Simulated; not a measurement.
`C[N](C)[ZnH]` + `BC#C` → `C#C[BH][ZnH]` + dimethylamine  (formal exchange of groups at a Zn–N bond)

Computed with an electronic-structure code on PBE0-D4/def2-TZVP structures; ΔE is electronic, products minus reactants. CCSD(T)/CBS adds triple-zeta CCSD(T) − MP2 to the extrapolated MP2 energy (def2 sets, frozen cores). DFT in def2-TZVPP. B3LYP here is the variant with VWN-RPA as its local correlation; programs differ in this. Scalar relativity is left out up to krypton.

```tsv
level	ΔE (kcal/mol)	difference from CCSD(T)/CBS
BLYP-D4	6.5	-0.2
CAM-B3LYP-D4	6.7	0.0
ωB97M-V	5.3	-1.4
PBE	3.7	-3.0
BLYP	5.2	-1.5
B3LYP	5.1	-1.6
r2SCAN0	5.2	-1.5
CCSD(T)/def2-SVP	5.7	-1.0
CCSD/def2-TZVPP	6.5	-0.2
MP2/CBS(def2)	8.9	2.2
CCSD(T)/CBS	6.7	0
```

Largest T1 diagnostic among the species: 0.016.

At CCSD(T), def2-SVP lies −1.0 kcal/mol from the extrapolated value and def2-TZVPP +0.1 kcal/mol. In def2-TZVPP, CCSD(T) changes the Hartree–Fock value by +1.6 kcal/mol (the triples alone add +0.3 kcal/mol) and MP2 changes it by +3.7 kcal/mol. The D4 term adds +0.9 kcal/mol with B3LYP and +0.5 kcal/mol with PBE0; it sums over pairs of atoms, weighted by their polarisabilities, and B3LYP, whose exchange is more repulsive, gets the larger term.

CCSD(T)/CBS has its own doubt, a few kJ/mol, so smaller differences from it don't rank the levels.

Wall-clock times of runs on species here (6 to 11 atoms): CCSD(T)/def2-SVP single point (2 runs), 0.85 to 1.4 s each on 2 threads; PBE0-D4/def2-TZVP vibrational analysis (3 runs), 67 s to 2 min each on 2 to 4 threads. The processor was Arm Neoverse V2 (where recorded). Some hosts were shared, and the program was a development build.
